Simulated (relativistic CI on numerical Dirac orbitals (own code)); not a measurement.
# Rg CI: sensitivity of the levels to the model

Base calculation: Dirac-Coulomb-Breit CI, separate exchange-only KLI orbitals for each configuration, model QED (radiative potential, 1s self-energy scaled to tabulated hydrogen-like ionisation energies up to Z = 110 and extrapolated), unscaled Slater integrals.

Configurations in the expansion (outside the closed core [Ne]): 3s, 3p, 3d, 4s, 4p, 4d, 4f, 5s, 5p, 5d, 5f, 5g, 6s, 6p, 6d. Levels of other configurations are missing.

The lowest level and the first level of each name with at least 55 % of one term (blank where a level has no safe partner in the second run):

```csv
Level,Base (eV),Shift (eV)
3s ²S1/2,0.0,0.0
3p ²P°1/2,301.5,+18.9
3p ²P°3/2,3228.2,+19.9
3d ²D3/2,3536.2,+26.2
3d ²D5/2,4075.2,+25.2
4s ²S1/2,9293.3,+15.8
4p ²P°1/2,9414.0,+23.3
4p ²P°3/2,10605.2,+23.5
4d ²D3/2,10721.4,+26.1
4d ²D5/2,10954.5,+25.7
4f ²F°5/2,11006.7,+26.3
4f ²F°7/2,11109.5,+26.0
5s ²S1/2,13338.3,+21.1
5p ²P°1/2,13397.4,+24.8
```

At this charge energies of transitions that change n are usually good to better than 1 %, and those within a shell (Δn = 0) to a few per cent.

Task: One thing was changed in a second run, which moved the levels as shown. Which?
A. configuration mixing switched off
B. valence Slater integrals scaled by 0.9
C. Breit term removed
D. QED terms removed

Result: D. QED terms removed. QED shifts follow the density of s (and p1/2) electrons at the nucleus, so configurations move by their count of such electrons; where none moves, the smaller shifts of p3/2 electrons and of j = l + 1/2 against j = l − 1/2 set the pattern.

Cost: of two timed runs behind this, the shorter took 0.2 s of wall time and the longer 0.52 s, on one thread (processor not recorded).
